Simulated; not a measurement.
Question: Name a neutral molecule of C, Cl, F, O, Si and H with HOMO energy (PBE0/def2-TZVPP) between -8.90 and -8.60 eV and LUMO energy (PBE0/def2-TZVPP) between -0.75 and -0.45 eV (PBE0-D4/def2-TZVP geometry).

Answer: `CC(=O)O[Si](F)(Cl)Cl` (-8.67 eV, -0.56 eV). Other molecules can fit too; these were computed, each in one conformer that needn't be the lowest.

Wall-clock time of a run on this molecule: PBE0-D4/def2-TZVP vibrational analysis, 2.8 min. It ran on one NVIDIA H100 GPU, with 2 threads (processor not recorded). Shared GPU; development build.
